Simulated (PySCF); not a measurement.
## C₆ coefficients of unlike pairs at PBE0

Calculated with PySCF 2.14 from the dipole response of each species, C₆(A,B) = (3/π) ∫ α_A(iu) α_B(iu) du, in atomic units, from isotropic polarisabilities. For ions this is the dispersion term alone; charge-induced terms of lower order in 1/R come first.

```tsv
species	configuration	basis	relativity	α (bohr³)	C₆ (like pair)
F²⁺	[He] 2s2 2p3 (4S)	def2-QZVPPD (8s5p4d2f1g)	none	1.242	1.564
Sn	[Kr] 4d10 5s2 5p2 (3P)	aug-cc-pwCVTZ-PP with ECP28MDF (8s7p6d4f1g)	core potential	58.48	641.4
Sn⁺	[Kr] 4d10 5s2 5p1 (2P)	aug-cc-pVQZ-PP with ECP28MDF (7s7p5d3f2g)	core potential	27.22	207.1
At³⁺	[Xe] 4f14 5d10 6s2 6p2 (3P)	aug-cc-pwCVTZ-DK3 (11s10p8d5f1g)	spin-free X2C	11.24	78.06
```

Task: Estimate C₆ for Sn⁺ with F²⁺.

Result: The integral gives 15.37. The combination rule 2 C_A C_B / (C_A α_B/α_A + C_B α_A/α_B) gives 14.81 and the geometric mean 18.00.

No spin-orbit coupling is included, so At³⁺, close to jj coupling, stand for model states.

The other pairs:

```
     pair     C₆
 At³⁺, Sn  197.1
  Sn⁺, Sn  359.4
At³⁺, F²⁺  10.78
At³⁺, Sn⁺  119.6
  Sn, F²⁺  24.68
```

Time and hardware: 4 timed runs behind this took 3.1 s to 2 min of wall time each, on one thread of Arm Neoverse V1. The hosts were shared with other jobs, which can slow a run. Work shared with other runs, such as the integrals, isn't counted.
